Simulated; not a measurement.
All-electron atom: Te III in [Kr] 4d10 5s1 5p2 6s1 (not the ground configuration). Calculated with a radial shooting solver on a logarithmic mesh with Libxc functionals: Dirac Kohn-Sham, PBEsol, spin-unpolarised, spherical densities, point nucleus; open shells are shared between the two j in proportion to 2j + 1.

Normalised radial functions P(r) = r R(r) (large component), r in bohr:

```
   r/bohr * 6s1/2 (the largest magnitude, 0.583, reaches the edge; | marks zero)
 0.001518                             |*
 0.001768                             |*
 0.002058                             |*
 0.002396                             |*
 0.002789                             |*
 0.003221                             |*
  0.00375                             |*
 0.004365                             | *
 0.005082                             | *
 0.005916                             | *
 0.006887                             | *
 0.008018                             | *
 0.009334                             | *
  0.01087                             |  *
  0.01265                             |  *
  0.01473                             |  *
  0.01714                             | *
  0.01996                             | *
  0.02324                             | *
  0.02705                             |*
  0.03149                             |*
  0.03637                             *
  0.04234                            *|
  0.04929                           * |
  0.05738                          *  |
   0.0668                         *   |
  0.07776                         *   |
  0.09053                         *   |
   0.1054                          *  |
   0.1227                           * |
   0.1428                             |*
   0.1663                             |  *
   0.1936                             |    *
   0.2254                             |     *
   0.2623                             |     *
   0.3054                             |   *
   0.3556                             |*
   0.4106                          *  |
    0.478                      *      |
   0.5565                    *        |
   0.6479                    *        |
   0.7542                       *     |
    0.878                             *
    1.022                             |     *
     1.19                             |           *
    1.385                             |              *
    1.613                             |             *
    1.877                             |         *
    2.186                             | *
    2.544                     *       |
    2.962            *                |
    3.448     *                       |
    4.015  *                          |
    4.636   *                         |
    5.397         *                   |
    6.283               *             |
    7.315                     *       |
    8.516                         *   |
    9.914                            *|
    11.54                             *
    13.44                             *
```

6s1/2: eigenvalue -12.440 eV, 5 radial nodes at r = 0.0346, 0.137, 0.366, 0.885, 2.26 bohr, <r> = 4.32 bohr, 90 % of the charge inside 6.08 bohr.

The calculation behind this took 0.17 s on one thread (processor not recorded).
